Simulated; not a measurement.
Exchange energies: the exact (Fock) value of the Kohn-Sham orbitals and density-functional approximations, as 100 (|E| - |E exact|)/|E exact|, negative where the magnitude is too small. Species: Fr4+ [Hg] 6p3; Kr [Kr]; As4+ [Ar] 3d10 4s1. Method: non-relativistic Kohn-Sham, PBE, spin-polarised, spherical densities, point nucleus; computed with a radial shooting solver on a logarithmic mesh with Libxc functionals. Every spin shell is full or empty, so the densities are truly spherical. Functionals are evaluated on that one density, not self-consistently.

| functional | Fr4+ | Kr | As4+ |
|---|---|---|---|
| exact (hartree) | -393.276 | -93.7540 | -80.1904 |
| LDA | -3.71 | -5.51 | -5.71 |
| PBE | -0.38 | -0.40 | -0.34 |
| PW91 | 0.00 | +0.03 | +0.09 |
| AM05 | -3.52 | -5.07 | -5.19 |
| SOGGA | -1.79 | -2.53 | -2.56 |
| B86b | -0.05 | +0.07 | +0.15 |
| EV93 | -0.57 | -0.02 | +0.22 |
| APBE | +0.19 | +0.44 | +0.53 |
| revTPSS | -0.93 | -0.80 | -0.70 |
| r2SCAN | -0.23 | 0.00 | +0.03 |
| Tao-Mo | -0.87 | -0.65 | -0.57 |
| TASK | -1.78 | -2.41 | -2.42 |

Cost: 3 timed runs behind this needed 0.24 to 0.44 s of wall time each, on one thread (processor not recorded).
